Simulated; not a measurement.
Reactions of CH$_{9}$FN$_{2}$Si$_{2}$ (`N[SiH2]C[SiH](N)F`).

Gas-phase electronic energies from the program, PBE0-D4/def2-TZVP geometries. CBS: MP2 limit from def2 TZ/QZ plus the TZ coupled-cluster correction, frozen cores. This one scheme is used for every species. Functionals use def2-TZVPP. For Ge outer-core shells are correlated without core-valence functions, which leaves a few kJ/mol of doubt a bond. Scalar relativity is left out up to krypton. One conformer a species, not always the lowest.

```tsv
reaction	ωB97X-V (kJ/mol)	PBE0-D4 (kJ/mol)	MP2/CBS(def2) (kJ/mol)	CCSD(T)/CBS(def2) (kJ/mol)
`N[SiH2]C[SiH](N)F` + H₂O → `N[SiH](O)F` + `C[SiH2]N`	-92	-83	-89	-90
`N[SiH2]C[SiH](N)F` + HCl → `N[SiH](F)CCl` + `N[SiH3]`	95	101	102	99
`N[SiH2]C[SiH](N)F` → `N[SiH2]CF` + `N[SiH]`	449	450	482	453
`N[SiH2]C[SiH](N)F` + H₂ → `N[SiH](F)C[SiH3]` + NH₃	35	34	44	36
`N[SiH2]C[SiH](N)F` + NH₃ → `NC[SiH2]N` + `N[SiH2]F`	112	119	124	119
`N[SiH2]C[SiH](N)F` → `NC[SiH2]N` + `F[SiH]`	395	399	418	394
`N[SiH2]C[SiH](N)F` + `N[SiH2]N` → `N[SiH2]N[SiH](N)F` + `C[SiH2]N`	-59	-56	-61	-61
`N[SiH2]C[SiH](N)F` + HCl → `N[SiH2]C[SiH](N)Cl` + H–F	43	33	31	39
`N[SiH2]C[SiH](N)F` + `[NH2][GeH2][NH2]` → `[NH2][GeH2][NH][SiH](N)F` + `C[SiH2]N`	-67	-63	-70	-69
`N[SiH2]C[SiH](N)F` + `N[SiH](F)S` → `N[Si@@H](F)S[Si@@H](N)F` + `C[SiH2]N`	-47	-48	-52	-48
```

Largest T1 diagnostic: 0.015, for `N[SiH]`.

Wall-clock times of runs on species here: PBE0-D4/def2-TZVP vibrational analysis (16 runs), 0.15 s to 3.3 min each. They ran on 2 to 4 threads of AMD EPYC 7R13 or Arm Neoverse V2 (where recorded), plus one NVIDIA H100 GPU for one of the runs. Some shared hosts and GPUs; development build.
